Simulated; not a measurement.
Fr LI, configuration [Kr] 4d1.

Calculated with a radial shooting solver on a logarithmic mesh with Libxc functionals: Dirac Kohn-Sham, exchange-only PBE, spin-unpolarised, spherical densities, finite nucleus; open shells fill j = l - 1/2 first; Fermi nuclear charge, rms radius 5.6951 fm.

Energy parts (hartree):
total: -22504.3449
kinetic: 27133.6689
electron-nucleus: -53723.5282
Hartree: 4410.9075
exchange: -325.3931

Orbitals (lengths in bohr, moments of r in powers of bohr; <r^-3> diverges for s and p1/2):
[
 {"orbital": "1s1/2", "occ.": "2", "eigenvalue (hartree)": "-3811.344", "<r^-3>": "-"},
 {"orbital": "2s1/2", "occ.": "2", "eigenvalue (hartree)": "-774.8151", "<r^-3>": "-"},
 {"orbital": "2p1/2", "occ.": "2", "eigenvalue (hartree)": "-749.9427", "<r^-3>": "-"},
 {"orbital": "2p3/2", "occ.": "4", "eigenvalue (hartree)": "-642.9112", "<r^-3>": "28920"},
 {"orbital": "3s1/2", "occ.": "2", "eigenvalue (hartree)": "-259.6501", "<r^-3>": "-"},
 {"orbital": "3p1/2", "occ.": "2", "eigenvalue (hartree)": "-248.5775", "<r^-3>": "-"},
 {"orbital": "3p3/2", "occ.": "4", "eigenvalue (hartree)": "-223.5217", "<r^-3>": "7260"},
 {"orbital": "3d3/2", "occ.": "4", "eigenvalue (hartree)": "-205.9512", "<r^-3>": "1284"},
 {"orbital": "3d5/2", "occ.": "6", "eigenvalue (hartree)": "-200.6737", "<r^-3>": "1021"},
 {"orbital": "4s1/2", "occ.": "2", "eigenvalue (hartree)": "-121.4690", "<r^-3>": "-"},
 {"orbital": "4p1/2", "occ.": "2", "eigenvalue (hartree)": "-116.5727", "<r^-3>": "-"},
 {"orbital": "4p3/2", "occ.": "4", "eigenvalue (hartree)": "-108.3412", "<r^-3>": "2466"},
 {"orbital": "4d3/2", "occ.": "1", "eigenvalue (hartree)": "-100.7469", "<r^-3>": "432.8"},
 {"orbital": "4d5/2", "occ.": "0", "eigenvalue (hartree)": "-99.01516", "<r^-3>": "340.0"}
]

The highest occupied level is 4d3/2 at -2741.5 eV. Summed over all electrons, <r^2> = 1.600 bohr^2, which gives a Langevin (diamagnetic) susceptibility term of -1.27 x 10^-6 cm^3/mol.

Timing: the run behind this took 0.1 s of wall time on one thread (processor not recorded).
